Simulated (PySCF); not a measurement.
## Static response to an electric field

Species: Hg(CN)2, C₂HgN₂ (singlet state).
Cartesian coordinates in Å at the PBE0-D3(BJ)/def2-SVP level; atoms count from 1:
```xyz
5
C2HgN2 angstrom
Hg     0.0029    0.0012    0.0000
C      0.0035    0.0117    2.0157
N     -0.0034    0.0174    3.1757
C     -0.0003   -0.0106   -2.0157
N     -0.0026   -0.0196   -3.1757
```

Level: CAM-B3LYP/def2-SVPD (PySCF), static field, nuclei fixed, core orbitals frozen in the response. The polarisability tensor in these axes (au):

```
x   37.83  0.00 -0.01
y    0.00 37.83  0.32
z   -0.01  0.32 91.47
```

Problem. Diagonalise the tensor; give its mean and Δα, where Δα² is half the sum of the squared differences of the eigenvalues.

Solution. Principal values 37.83, 37.83 and 91.47 au; mean 55.71 au = 8.26 Å³ = 9.19 × 10⁻⁴⁰ C²·m²/J; Δα = 53.64 au (96 % of the mean).

Problem. What is the dipole moment?

Solution. 0.02 D; point group D∞h allows none, and the residue is numerical.

Problem. Find the Langevin capture rate constant for O2+ (31.990 u) meeting this molecule (253.977 u), k = 2.342 × 10⁻⁹ cm³/s × √(α in Å³ / reduced mass in u).

Solution. The reduced mass is 28.41 u, so k = 1.26 × 10⁻⁹ cm³/s.

Problem. What depolarisation ratio follows for Rayleigh scattering of linearly polarised light, taking the static tensor?

Solution. ρ = 3Δα²/(45ᾱ² + 4Δα²) = 8631.7/(139677 + 11509.0) = 0.0571.

Problem. Molar refractivity from α?

Solution. Lorentz–Lorenz: R = (4π/3)N_A α = 2.5225 cm³/(mol·Å³) × 8.26 Å³ = 20.8 cm³/mol, in the limit of long wavelengths.

Isolated species at its PBE0-D3(BJ)/def2-SVP geometry, gas phase. Atoms past krypton carry effective core potentials; spin–orbit coupling is left out.

The run behind these numbers computed excited states and ΔSCF ions as well. The run took 49 s wall on an x86-64 server with one thread, no GPU, on a shared host.
